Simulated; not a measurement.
Reactions of C₃H₁₀AlB (`[BH2][Al]([CH3])[CH2]C`).

Program: an electronic-structure code. Geometries: PBE0-D4/def2-TZVP. ΔE: electronic, gas phase. CCSD(T)/CBS is the MP2 limit (def2-TZVPP, def2-QZVPP) plus CCSD(T) − MP2 in def2-TZVPP, frozen cores. This one scheme is used for every species. Triplets are unrestricted, without spin–orbit coupling. One conformer a species, not always the lowest.

| reaction | MP2/CBS(def2) (kJ/mol) | CCSD/CBS(def2) (kJ/mol) |
| --- | --- | --- |
| `[BH2][Al]([CH3])[CH2]C` + `CB(N)Cl` → `CNB(C)Cl` + `[BH2][Al]([CH3])[CH3]` | 15 | 14 |
| `[BH2][Al]([CH3])[CH2]C` → `[BH2][Al]([CH3])[CH3]` + `[CH2]` (triplet) | 430 | 407 |
| `[BH2][Al]([CH3])[CH2]C` + H–F → `C[CH2][Al]([CH3])[F]` + BH₃ | -234 | -227 |
| `[BH2][Al]([CH3])[CH2]C` + H₂ → `[BH2][Al]([CH3])[CH3]` + CH₄ | -83 | -89 |

(1) Give the CCSD(T)/CBS values in the same order. (An estimate is asked.)

Largest T1 diagnostic: 0.011, for `[CH2]` (triplet).

## Answers

(1) The calculation gave: 14, 418, -225, -85 kJ/mol.

Wall times of runs on species here: MP2/def2-QZVPP single point (4 runs), 20 to 34 s each. They ran on 2 to 4 threads of Arm Neoverse V1 or Arm Neoverse V2 (where recorded). Some shared hosts; development build.
